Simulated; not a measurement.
CH$_{6}$O$_{4}$SW, SMILES `C[O][W]([OH])([OH])([OH])=[S]`. Charge 0, multiplicity 1. Correlated methods include outer-core shells of W, which these sets cover unevenly. W takes the def2 core potential.

Z-matrix (Å, degrees):
```
W
S 1 2.127
O 1 1.859 2 103.9
C 1 3.023 2 121.6 3 7.1
O 1 1.922 2 107.3 3 175.4
O 1 1.915 2 106.9 3 -97.6
O 1 1.909 2 110.9 3 90.4
H 1 2.473 2 101.6 3 -163.8
H 1 2.479 2 112.8 3 112.4
H 1 2.496 2 93.4 3 -82.3
H 4 1.095 1 91.3 2 114.3
H 4 1.095 1 101.5 2 -135.7
H 4 1.092 1 133.5 2 -4.6
```

(1) Give the diagnostics of a CCSD(T)/def2-TZVPP run (frozen core). (Best estimate.)

Results:

(1) Computed: T1 = 0.0216, largest single amplitude 0.047, largest double 0.045, (T) share of the correlation energy 4.9 %, 15 CCSD cycles. The RHF solution is stable towards an unrestricted one. T1 lies over the customary mark of 0.02 for closed shells; compounds of d metals often pass it without a breakdown.
